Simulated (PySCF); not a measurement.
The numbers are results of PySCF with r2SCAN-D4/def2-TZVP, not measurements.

```python
import json, numpy as np
from pyscf import gto, dft
from fastk import lowrank_exchange
atoms = """
N      0.385537     1.300638    -0.841611
Si    -0.005094     0.230537     0.486834
Si    -1.711260    -1.190834    -0.253226
Si     2.000137    -0.964051     0.741203
O      2.552117    -1.160241    -0.809549
H      1.076942     2.021214    -0.677532
H     -0.375655     1.691442    -1.380241
H     -0.466745     0.905968     1.742008
H     -2.855769    -0.412927    -0.806641
H     -2.206962    -2.013185     0.881867
H     -1.212257    -2.098369    -1.320307
H      2.997025    -0.221136     1.567264
H      1.828126    -2.303836     1.360221
H      2.147945    -0.545700    -1.434766
"""
def scf(charge, spin, dm0=None):
    mol = gto.M(atom=atoms, basis='def2-tzvp', ecp={}, charge=charge, spin=spin, verbose=4, max_memory=5040)
    mf = dft.KS(mol, xc='r2scan').density_fit(auxbasis="def2-universal-jkfit")
    mf.disp = 'd4'
    mf.grids.level = 4
    mf.conv_tol = 1e-8
    mf.max_cycle = 60
    mf.kernel(dm0)
    if not mf.converged:
        mf = mf.newton().run(mf.mo_coeff, mf.mo_occ).undo_soscf()
    return mf
mf = scf(0, 0)
lowrank_exchange(mf)  # same exchange matrices as the stock routine, built faster for response steps
e, occ = np.ravel(mf.mo_energy), np.ravel(mf.mo_occ)
ev = 27.211386245988
occupied, empty = np.sort(e[occ > 0]) * ev, np.sort(e[occ == 0]) * ev
print("highest occupied levels (eV):", np.round(occupied[-6:], 3))
print("lowest empty levels (eV):", np.round(empty[:6], 3))
res = dict(converged=bool(mf.converged), energy=mf.e_tot, dispersion=float(mf.get_dispersion()) if mf.do_disp() else 0.0, nlc=bool(mf.do_nlc()), nao=mf.mol.nao, cycles=mf.cycles,
           occupied=occupied[-8:].tolist(), empty=empty[:8].tolist(), dipole=mf.dip_moment().tolist(), s2=float(mf.spin_square()[0]),
           mulliken=mf.mulliken_pop(verbose=3)[1].tolist(), meta_lowdin=mf.mulliken_meta(verbose=3)[1].tolist())
mf.grids = dft.gen_grid.Grids(mf.mol).set(level=2).build()  # coarser grid for the response steps
for singlet, n in ((True, 6), (False, 3)):
    td = mf.TDA(); td.singlet = singlet; td.nstates = n; td.conv_tol = 1e-4; td.kernel(); td.analyze(verbose=3)
    res["singlets" if singlet else "triplets"] = dict(e=(td.e * ev).tolist(), converged=np.ravel(td.converged).tolist(), f=td.oscillator_strength().tolist() if singlet else None)
dm = mf.make_rdm1()
res["vertical"] = []
for charge, spin in [(1, 1)]:
    ion = scf(charge, spin, np.array([dm / 2, dm / 2]) if dm.ndim == 2 else dm.sum(0))
    res["vertical"].append(dict(charge=charge, spin=spin, energy=ion.e_tot, converged=bool(ion.converged), s2=float(ion.spin_square()[0]), homo=float(np.ravel(ion.mo_energy)[np.ravel(ion.mo_occ) > 0].max() * ev)))
json.dump(res, open("result.json", "w"))
```

Output (fastk is a local helper that only speeds up exchange builds; the second block of atomic charges is the meta-Löwdin one):

```
nuclear repulsion = 363.518833999878
number of shells = 97
number of NR pGTOs = 353
number of NR cGTOs = 227
basis = def2-tzvp
ecp = {}

******** <class 'pyscf.df.df_jk.DFRKS'> ********
method = DFRKS
initial guess = minao
damping factor = 0
level_shift factor = 0
DIIS = <class 'pyscf.scf.diis.CDIIS'>
diis_start_cycle = 1
diis_space = 8
diis_damp = 0
SCF conv_tol = 1e-08
SCF conv_tol_grad = None
SCF max_cycles = 60
direct_scf = False
XC library pyscf.dft.libxc version 7.1.2
    S. Lehtola, C. Steigemann, M. J. T. Oliveira, and M. A. L. Marques,  SoftwareX 7, 1–5 (2018)
XC functionals = r2scan
    J. W. Furness, A. D. Kaplan, J. Ning, J. P. Perdew, and J. Sun,  J. Phys. Chem. Lett. 11, 8208–8215 (2020)
    J. W. Furness, A. D. Kaplan, J. Ning, J. P. Perdew, and J. Sun,  J. Phys. Chem. Lett. 11, 9248–9248 (2020)
    J. W. Furness, A. D. Kaplan, J. Ning, J. P. Perdew, and J. Sun,  J. Phys. Chem. Lett. 11, 8208–8215 (2020)
    J. W. Furness, A. D. Kaplan, J. Ning, J. P. Perdew, and J. Sun,  J. Phys. Chem. Lett. 11, 9248–9248 (2020)
radial grids:
    Treutler-Ahlrichs [JCP 102, 346 (1995); DOI:10.1063/1.469408] (M4) radial grids

becke partition: Becke, JCP 88, 2547 (1988); DOI:10.1063/1.454033
grids dens level: 4
symmetrized grids: False
small_rho_cutoff = 0
Initial guess from minao.
tot grids = 284264
Calc dispersion correction with DFTD4.
Parameters: xc=r2scan, atm=True
init E= -1003.8163827237
  HOMO = -0.288038862467589  LUMO = -0.0868347905174932  gap/eV = 5.47504
cycle= 1 E= -1003.71928681067  delta_E= 0.0971  |g|= 0.896  |ddm|= 2.72
  HOMO = -0.105970681432659  LUMO = -0.0274091965900115  gap/eV = 2.13777
cycle= 2 E= -1003.12089556817  delta_E= 0.598  |g|= 1.89  |ddm|= 1.96
  HOMO = -0.225860183647369  LUMO = -0.0364944271910489  gap/eV = 5.15290
cycle= 3 E= -1003.85797398737  delta_E= -0.737  |g|= 0.182  |ddm|= 1.65
  HOMO = -0.243867823796149  LUMO = -0.0491779278095284  gap/eV = 5.29778
cycle= 4 E= -1003.86377314905  delta_E= -0.0058  |g|= 0.122  |ddm|= 0.214
  HOMO = -0.237765653358656  LUMO = -0.0459404576113089  gap/eV = 5.21983
cycle= 5 E= -1003.86653660757  delta_E= -0.00276  |g|= 0.0306  |ddm|= 0.0876
  HOMO = -0.238468908944239  LUMO = -0.0450846024203864  gap/eV = 5.26226
cycle= 6 E= -1003.86679700369  delta_E= -0.00026  |g|= 0.00762  |ddm|= 0.0309
  HOMO = -0.238629733890835  LUMO = -0.045301310791144  gap/eV = 5.26073
cycle= 7 E= -1003.86681370605  delta_E= -1.67e-05  |g|= 0.0015  |ddm|= 0.00703
  HOMO = -0.238533819064784  LUMO = -0.0452169508534756  gap/eV = 5.26042
cycle= 8 E= -1003.86681439287  delta_E= -6.87e-07  |g|= 0.000407  |ddm|= 0.00182
  HOMO = -0.23857813386969  LUMO = -0.0452506045555579  gap/eV = 5.26071
cycle= 9 E= -1003.86681444181  delta_E= -4.89e-08  |g|= 0.000113  |ddm|= 0.000503
  HOMO = -0.238573883855468  LUMO = -0.0452464394865583  gap/eV = 5.26071
cycle= 10 E= -1003.8668144453  delta_E= -3.48e-09  |g|= 2.78e-05  |ddm|= 0.000126
  HOMO = -0.238577281151724  LUMO = -0.0452491333092648  gap/eV = 5.26073
Extra cycle  E= -1003.86681444522  delta_E= 8.05e-11  |g|= 3.17e-05  |ddm|= 5.01e-05
converged SCF energy = -1003.86681444522
highest occupied levels (eV): [-8.876 -8.809 -7.842 -7.494 -6.885 -6.492]
lowest empty levels (eV): [-1.231 -0.644 -0.063  0.355  0.562  1.123]
Calc dispersion correction with DFTD4.
Parameters: xc=r2scan, atm=True
Dipole moment(X, Y, Z, Debye): -1.01245,  2.40098, -0.46393
 ** Mulliken atomic charges  **
charge of    0N =     -0.67257
charge of    1Si =      0.22174
charge of    2Si =      0.07154
charge of    3Si =      0.35262
charge of    4O =     -0.53829
charge of    5H =      0.24481
charge of    6H =      0.24367
charge of    7H =     -0.05970
charge of    8H =     -0.03680
charge of    9H =     -0.02665
charge of   10H =     -0.02308
charge of   11H =     -0.06313
charge of   12H =     -0.04700
charge of   13H =      0.33285
 ** Mulliken atomic charges  **
charge of    0N =     -0.73690
charge of    1Si =      0.37434
charge of    2Si =      0.19358
charge of    3Si =      0.64023
charge of    4O =     -0.75295
charge of    5H =      0.23660
charge of    6H =      0.23888
charge of    7H =     -0.10922
charge of    8H =     -0.07537
charge of    9H =     -0.06859
charge of   10H =     -0.07071
charge of   11H =     -0.11689
charge of   12H =     -0.10322
charge of   13H =      0.35023
tot grids = 106328

******** <class 'pyscf.tdscf.rks.TDA'> for <class 'pyscf.df.df_jk.DFRKS'> ********
nstates = 6 singlet
deg_eia_thresh = 1.000e-03
wfnsym = None
conv_tol = 0.0001
eigh lindep = 1e-12
eigh level_shift = 0
eigh max_cycle = 100

Excitation energies (eV)
[5.37019713 5.77851516 6.0979064  6.33947933 6.42515757 6.60087336]

** Singlet excitation energies and oscillator strengths **
Excited State   1:      5.37020 eV    230.87 nm  f=0.0076
Excited State   2:      5.77852 eV    214.56 nm  f=0.0155
Excited State   3:      6.09791 eV    203.32 nm  f=0.0480
Excited State   4:      6.33948 eV    195.57 nm  f=0.0042
Excited State   5:      6.42516 eV    192.97 nm  f=0.0264
Excited State   6:      6.60087 eV    187.83 nm  f=0.1374

******** <class 'pyscf.tdscf.rks.TDA'> for <class 'pyscf.df.df_jk.DFRKS'> ********
nstates = 3 triplet
deg_eia_thresh = 1.000e-03
wfnsym = None
conv_tol = 0.0001
eigh lindep = 1e-12
eigh level_shift = 0
eigh max_cycle = 100

Excitation energies (eV)
[4.77036438 5.2155591  5.33573925]

** Triplet excitation energies and oscillator strengths **
Excited State   1:      4.77036 eV    259.91 nm  f=0.0000
Excited State   2:      5.21556 eV    237.72 nm  f=0.0000
Excited State   3:      5.33574 eV    232.37 nm  f=0.0000

nuclear repulsion = 363.518833999878
number of shells = 97
number of NR pGTOs = 353
number of NR cGTOs = 227
basis = def2-tzvp
ecp = {}

******** <class 'pyscf.df.df_jk.DFUKS'> ********
method = DFUKS
initial guess = minao
damping factor = 0
level_shift factor = 0
DIIS = <class 'pyscf.scf.diis.CDIIS'>
diis_start_cycle = 1
diis_space = 8
diis_damp = 0
SCF conv_tol = 1e-08
SCF conv_tol_grad = None
SCF max_cycles = 60
direct_scf = False
number electrons alpha = 33  beta = 32
XC library pyscf.dft.libxc version 7.1.2
    S. Lehtola, C. Steigemann, M. J. T. Oliveira, and M. A. L. Marques,  SoftwareX 7, 1–5 (2018)
XC functionals = r2scan
    J. W. Furness, A. D. Kaplan, J. Ning, J. P. Perdew, and J. Sun,  J. Phys. Chem. Lett. 11, 8208–8215 (2020)
    J. W. Furness, A. D. Kaplan, J. Ning, J. P. Perdew, and J. Sun,  J. Phys. Chem. Lett. 11, 9248–9248 (2020)
    J. W. Furness, A. D. Kaplan, J. Ning, J. P. Perdew, and J. Sun,  J. Phys. Chem. Lett. 11, 8208–8215 (2020)
    J. W. Furness, A. D. Kaplan, J. Ning, J. P. Perdew, and J. Sun,  J. Phys. Chem. Lett. 11, 9248–9248 (2020)
radial grids:
    Treutler-Ahlrichs [JCP 102, 346 (1995); DOI:10.1063/1.469408] (M4) radial grids

becke partition: Becke, JCP 88, 2547 (1988); DOI:10.1063/1.454033
grids dens level: 4
symmetrized grids: False
small_rho_cutoff = 0
tot grids = 284264
Calc dispersion correction with DFTD4.
Parameters: xc=r2scan, atm=True
init E= -1003.86641597424
  alpha nocc = 33  HOMO = -0.238572284825476  LUMO = -0.0452451049222073
  beta  nocc = 32  HOMO = -0.253027616036987  LUMO = -0.238572284825474

WARN: HOMO -0.238572284825476 >= LUMO -0.238572284825474

cycle= 1 E= -1003.49709426039  delta_E= 0.369  |g|= 0.216  |ddm|= 0.514
  alpha nocc = 33  HOMO = -0.47411856206507  LUMO = -0.277138303074825
  beta  nocc = 32  HOMO = -0.473317346935994  LUMO = -0.467984872688415
  HOMO = -0.473317346936  LUMO = -0.467984872688  gap/eV = 0.14510
cycle= 2 E= -1003.35916900494  delta_E= 0.138  |g|= 0.505  |ddm|= 0.743
  alpha nocc = 33  HOMO = -0.46596811985956  LUMO = -0.238873126376646
  beta  nocc = 32  HOMO = -0.451660744594493  LUMO = -0.438837841959915
  HOMO = -0.451660744594  LUMO = -0.43883784196  gap/eV = 0.34893
cycle= 3 E= -1003.51519788943  delta_E= -0.156  |g|= 0.159  |ddm|= 0.615
  alpha nocc = 33  HOMO = -0.448065880963801  LUMO = -0.228273601341843
  beta  nocc = 32  HOMO = -0.445858184531038  LUMO = -0.42766983848124
  HOMO = -0.445858184531  LUMO = -0.427669838481  gap/eV = 0.49493
cycle= 4 E= -1003.51986014164  delta_E= -0.00466  |g|= 0.147  |ddm|= 0.385
  alpha nocc = 33  HOMO = -0.449154694975439  LUMO = -0.227912380700113
  beta  nocc = 32  HOMO = -0.437848958359364  LUMO = -0.427361564357047
  HOMO = -0.437848958359  LUMO = -0.427361564357  gap/eV = 0.28538
cycle= 5 E= -1003.53130426644  delta_E= -0.0114  |g|= 0.057  |ddm|= 0.136
  alpha nocc = 33  HOMO = -0.453596906754625  LUMO = -0.228348765070263
  beta  nocc = 32  HOMO = -0.438830388273549  LUMO = -0.426357389883445
  HOMO = -0.438830388274  LUMO = -0.426357389883  gap/eV = 0.33941
cycle= 6 E= -1003.53336998135  delta_E= -0.00207  |g|= 0.0315  |ddm|= 0.105
  alpha nocc = 33  HOMO = -0.452800011574593  LUMO = -0.226951335884496
  beta  nocc = 32  HOMO = -0.438112601071847  LUMO = -0.425071875865184
  HOMO = -0.438112601072  LUMO = -0.425071875865  gap/eV = 0.35486
cycle= 7 E= -1003.53378297562  delta_E= -0.000413  |g|= 0.0144  |ddm|= 0.0367
  alpha nocc = 33  HOMO = -0.452645561198768  LUMO = -0.227328232324338
  beta  nocc = 32  HOMO = -0.438063814810025  LUMO = -0.425016697920559
  HOMO = -0.43806381481  LUMO = -0.425016697921  gap/eV = 0.35503
cycle= 8 E= -1003.5337979763  delta_E= -1.5e-05  |g|= 0.0132  |ddm|= 0.0176
  alpha nocc = 33  HOMO = -0.45342385774433  LUMO = -0.227496672689771
  beta  nocc = 32  HOMO = -0.438395221428793  LUMO = -0.4248627223241
  HOMO = -0.438395221429  LUMO = -0.424862722324  gap/eV = 0.36824
cycle= 9 E= -1003.53386802485  delta_E= -7e-05  |g|= 0.00824  |ddm|= 0.00766
  alpha nocc = 33  HOMO = -0.453499351516604  LUMO = -0.227428450365756
  beta  nocc = 32  HOMO = -0.438076606671802  LUMO = -0.424619129895257
  HOMO = -0.438076606672  LUMO = -0.424619129895  gap/eV = 0.36620
cycle= 10 E= -1003.53391044026  delta_E= -4.24e-05  |g|= 0.00192  |ddm|= 0.00739
  alpha nocc = 33  HOMO = -0.453602876185674  LUMO = -0.227484755216845
  beta  nocc = 32  HOMO = -0.438130276624206  LUMO = -0.424661816950435
  HOMO = -0.438130276624  LUMO = -0.42466181695  gap/eV = 0.36650
cycle= 11 E= -1003.53391179597  delta_E= -1.36e-06  |g|= 0.00123  |ddm|= 0.000975
  alpha nocc = 33  HOMO = -0.453659448862395  LUMO = -0.227495536934426
  beta  nocc = 32  HOMO = -0.438128228895251  LUMO = -0.424682911103257
  HOMO = -0.438128228895  LUMO = -0.424682911103  gap/eV = 0.36587
cycle= 12 E= -1003.53391279731  delta_E= -1e-06  |g|= 0.000298  |ddm|= 0.00119
  alpha nocc = 33  HOMO = -0.45365791544348  LUMO = -0.227484980444594
  beta  nocc = 32  HOMO = -0.438121472447424  LUMO = -0.424671218983734
  HOMO = -0.438121472447  LUMO = -0.424671218984  gap/eV = 0.36600
cycle= 13 E= -1003.53391280124  delta_E= -3.93e-09  |g|= 0.000272  |ddm|= 0.000264
  alpha nocc = 33  HOMO = -0.453668770311308  LUMO = -0.227486022201182
  beta  nocc = 32  HOMO = -0.438115710122244  LUMO = -0.424673403279218
  HOMO = -0.438115710122  LUMO = -0.424673403279  gap/eV = 0.36578
cycle= 14 E= -1003.53391285272  delta_E= -5.15e-08  |g|= 3.82e-05  |ddm|= 0.000313
  alpha nocc = 33  HOMO = -0.453670657430621  LUMO = -0.227483951690963
  beta  nocc = 32  HOMO = -0.438116041689718  LUMO = -0.424673451370205
  HOMO = -0.43811604169  LUMO = -0.42467345137  gap/eV = 0.36579
cycle= 15 E= -1003.53391285407  delta_E= -1.36e-09  |g|= 6.92e-06  |ddm|= 5.19e-05
  alpha nocc = 33  HOMO = -0.453671622687291  LUMO = -0.227484893382824
  beta  nocc = 32  HOMO = -0.438117019827141  LUMO = -0.424674852568677
  HOMO = -0.438117019827  LUMO = -0.424674852569  gap/eV = 0.36578
Extra cycle  E= -1003.53391285406  delta_E= 8.19e-12  |g|= 1.05e-05  |ddm|= 1.46e-05
converged SCF energy = -1003.53391285406  <S^2> = 0.75587346  2S+1 = 2.0058649
```

Cost: around 14 core-minutes (rough).
